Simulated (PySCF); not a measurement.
Se(Cl)(GeH3) (ClGeH₃Se), SMILES Cl[Se][GeH3]. Atoms are numbered in the order given.

```xyz
6

Se     0.8323     0.6399     0.0000
Cl    -1.0543     1.8277     0.0000
Ge    -0.2798    -1.4733     0.0000
H     -1.1418    -1.5856     1.2679
H      0.8608    -2.5107     0.0000
H     -1.1418    -1.5856    -1.2679
```
Charge 0, spin multiplicity 1.

Geometry optimised at B3LYP-D3(BJ)/def2-SVP. The structure was generated by enumeration, and PubChem lists no compound with its InChIKey, so it may never have been made.

The numbers are results of HF/def2-TZVPD in PySCF, not measurements.

Mulliken values depend strongly on the basis, most of all with diffuse functions as here. ESP charges are fitted to the potential on shells at 1.4 to 2.0 van der Waals radii. Atomic charges (e):

```json
[
 {"atom": "Se1", "ESP fit": "-0.03", "IAO": "0.03", "meta-Löwdin": "0.04", "Mulliken": "-0.03"},
 {"atom": "Cl2", "ESP fit": "-0.13", "IAO": "-0.27", "meta-Löwdin": "-0.27", "Mulliken": "-0.30"},
 {"atom": "Ge3", "ESP fit": "0.17", "IAO": "0.61", "meta-Löwdin": "0.52", "Mulliken": "0.07"},
 {"atom": "H4", "ESP fit": "-0.01", "IAO": "-0.12", "meta-Löwdin": "-0.09", "Mulliken": "0.09"},
 {"atom": "H5", "ESP fit": "0.02", "IAO": "-0.13", "meta-Löwdin": "-0.10", "Mulliken": "0.08"},
 {"atom": "H6", "ESP fit": "-0.01", "IAO": "-0.12", "meta-Löwdin": "-0.09", "Mulliken": "0.09"}
]
```
